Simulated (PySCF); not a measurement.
H4GeMgO (SMILES [OH][Mg][GeH3]), singlet, geometry from GFN2-xTB (such geometries of metal compounds can be far from the true shape); B3LYP/6-31G*, IEF-PCM(dichloromethane) in PySCF.

PySCF was given this input:
```python
from pyscf import gto, scf, dft, solvent

mol = gto.M(
    atom='''
Mg   -0.37468771    1.19034191   -0.34392970
O    -0.38229083    2.34629022   -1.57182677
H    -0.39868299    3.01193977   -2.24779444
Ge    0.21173566   -0.97661971    0.52218774
H     1.04710731   -1.82491306   -0.41002720
H     1.03628563   -1.04966037    1.78938361
H    -0.90567190   -1.93996052    0.86020097
''',
    basis='6-31g*',
    verbose=4,
)

mf = dft.RKS(mol)
mf.xc = 'b3lyp'
mf = mf.PCM()
mf.with_solvent.method = 'IEF-PCM'
mf.with_solvent.eps = 8.93
mf.kernel()
```

### Question
What does PySCF print? Leave out banner, timings and long lists.

### Answer

```
PySCF version 2.14.0

[INPUT] verbose = 4
[INPUT] num. atoms = 7
[INPUT] num. electrons = 56
[INPUT] charge = 0
[INPUT] spin (= nelec alpha-beta = 2S) = 0
[INPUT] symmetry False subgroup None
[INPUT] Mole.unit = angstrom
[INPUT] Symbol           X                Y                Z      unit          X                Y                Z       unit  Magmom
[INPUT]  1 Mg    -0.374687710000   1.190341910000  -0.343929700000 AA   -0.708057154140   2.249420204492  -0.649932939104 Bohr   0.0
[INPUT]  2 O     -0.382290830000   2.346290220000  -1.571826770000 AA   -0.722424968633   4.433845924546  -2.970322110560 Bohr   0.0
[INPUT]  3 H     -0.398682990000   3.011939770000  -2.247794440000 AA   -0.753401661623   5.691741268985  -4.247715875920 Bohr   0.0
[INPUT]  4 Ge     0.211735660000  -0.976619710000   0.522187740000 AA    0.400122408204  -1.845543779752   0.986791814206 Bohr   0.0
[INPUT]  5 H      1.047107310000  -1.824913060000  -0.410027200000 AA    1.978746038930  -3.448585884542  -0.774839111622 Bohr   0.0
[INPUT]  6 H      1.036285630000  -1.049660370000   1.789383610000 AA    1.958296027522  -1.983570623110   3.381444954686 Bohr   0.0
[INPUT]  7 H     -0.905671900000  -1.939960520000   0.860200970000 AA   -1.711471849714  -3.665994075269   1.625544245385 Bohr   0.0

nuclear repulsion = 201.816397572066
number of shells = 34
number of NR pGTOs = 189
number of NR cGTOs = 72
basis = 6-31g*
ecp = {}

******** <class 'pyscf.solvent._attach_solvent.PCMRKS'> ********
method = PCMRKS
initial guess = minao
damping factor = 0
level_shift factor = 0
DIIS = <class 'pyscf.scf.diis.CDIIS'>
diis_start_cycle = 1
diis_space = 8
diis_damp = 0
SCF conv_tol = 1e-09
SCF conv_tol_grad = None
SCF max_cycles = 50
direct_scf = True
direct_scf_tol = 1e-13
XC library pyscf.dft.libxc version 7.1.2
    S. Lehtola, C. Steigemann, M. J. T. Oliveira, and M. A. L. Marques,  SoftwareX 7, 1–5 (2018)
XC functionals = b3lyp
    P. J. Stephens, F. J. Devlin, C. F. Chabalowski, and M. J. Frisch,  J. Phys. Chem. 98, 11623 (1994)
radial grids:
    Treutler-Ahlrichs [JCP 102, 346 (1995); DOI:10.1063/1.469408] (M4) radial grids

becke partition: Becke, JCP 88, 2547 (1988); DOI:10.1063/1.454033
pruning grids: <function nwchem_prune>
grids dens level: 3
symmetrized grids: False
atomic radii adjust function: <function treutler_atomic_radii_adjust>
small_rho_cutoff = 0
******** <class 'pyscf.solvent.pcm.PCM'> (In testing) ********

WARN: PCM is an experimental feature. It is still in testing.
Features and APIs may be changed in the future.

lebedev_order = 29 (302 grids per sphere)
eps = 8.93
frozen = False
Set gradient conv threshold to 3.16228e-05
Initial guess from minao.
tot grids = 92536
PCM E_diel = -0.00125576557142118
Solvent Energy = -0.00125576557142118
init E= -2353.95011708399
  HOMO = -0.277379729863507  LUMO = -0.0711026547598568  gap/eV = 5.61309
PCM E_diel = -0.019756318389957
Solvent Energy = -0.019756318389957
cycle= 1 E= -2354.33416683199  delta_E= -0.384  |g|= 0.978  |ddm|= 2.32
  HOMO = -0.0725938280127858  LUMO = -0.0090534529683941  gap/eV = 1.72902
PCM E_diel = -0.0427447720467399
Solvent Energy = -0.0427447720467399
cycle= 2 E= -2353.33569480539  delta_E= 0.998  |g|= 2.24  |ddm|= 2.33
  HOMO = -0.251059139329005  LUMO = -0.0325411611007378  gap/eV = 5.94618
PCM E_diel = -0.0161260721732597
Solvent Energy = -0.0161260721732597
cycle= 3 E= -2354.50033823341  delta_E= -1.16  |g|= 0.21  |ddm|= 1.91
  HOMO = -0.255519883981812  LUMO = -0.0273892896480885  gap/eV = 6.20775
PCM E_diel = -0.0154506967246215
Solvent Energy = -0.0154506967246215
cycle= 4 E= -2354.50719766293  delta_E= -0.00686  |g|= 0.106  |ddm|= 0.199
  HOMO = -0.257490325039046  LUMO = -0.0265642170070324  gap/eV = 6.28382
PCM E_diel = -0.015579586636749
Solvent Energy = -0.015579586636749
cycle= 5 E= -2354.50804116325  delta_E= -0.000844  |g|= 0.013  |ddm|= 0.053
  HOMO = -0.255112086504033  LUMO = -0.0258365524114148  gap/eV = 6.23891
PCM E_diel = -0.0155678229540337
Solvent Energy = -0.0155678229540337
cycle= 6 E= -2354.50807810839  delta_E= -3.69e-05  |g|= 0.0027  |ddm|= 0.0222
  HOMO = -0.255533311517937  LUMO = -0.025967366891503  gap/eV = 6.24681
PCM E_diel = -0.0155868051529143
Solvent Energy = -0.0155868051529143
cycle= 7 E= -2354.50807988249  delta_E= -1.77e-06  |g|= 0.000482  |ddm|= 0.00412
  HOMO = -0.255445540266026  LUMO = -0.0259370927646811  gap/eV = 6.24524
PCM E_diel = -0.015592385332749
Solvent Energy = -0.015592385332749
cycle= 8 E= -2354.50807995977  delta_E= -7.73e-08  |g|= 4.57e-05  |ddm|= 0.000951
  HOMO = -0.255452526516105  LUMO = -0.0259351269636525  gap/eV = 6.24549
PCM E_diel = -0.0155932099923701
Solvent Energy = -0.0155932099923701
cycle= 9 E= -2354.50807996085  delta_E= -1.09e-09  |g|= 8.14e-06  |ddm|= 0.00012
  HOMO = -0.255450873247813  LUMO = -0.0259339563048497  gap/eV = 6.24547
PCM E_diel = -0.0155934711966179
Solvent Energy = -0.0155934711966179
cycle= 10 E= -2354.50807996088  delta_E= -2.68e-11  |g|= 2.66e-06  |ddm|= 1.87e-05
  HOMO = -0.255450779887439  LUMO = -0.0259337459683566  gap/eV = 6.24548
PCM E_diel = -0.0155934417145574
Solvent Energy = -0.0155934417145574
Extra cycle  E= -2354.50807996089  delta_E= -5e-12  |g|= 3.81e-06  |ddm|= 6.24e-06
converged SCF energy = -2354.50807996089
```
